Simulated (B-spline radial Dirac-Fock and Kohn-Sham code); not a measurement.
Method: Dirac-Fock (average of configuration) total-energy differences with a finite nucleus, the Breit interaction including its frequency dependence, and self-energy and vacuum-polarisation corrections. Computed with a radial finite-basis atomic code. Free atoms and ions in their tabulated ground configurations, energies from the vacuum level.

Problem. Order these levels by binding energy, lowest first.
A. Lr⁶⁺ 5d5/2
B. Ga²⁺ 3p1/2
C. Cd⁵⁺ 4s
D. Tc⁵⁺ 4s
E. B⁴⁺ 1s
F. Bh 5d5/2

Solution. B (140.0 eV), D (150.9 eV), C (198.8 eV), F (215.5 eV), A (255.4 eV), E (340.2 eV).
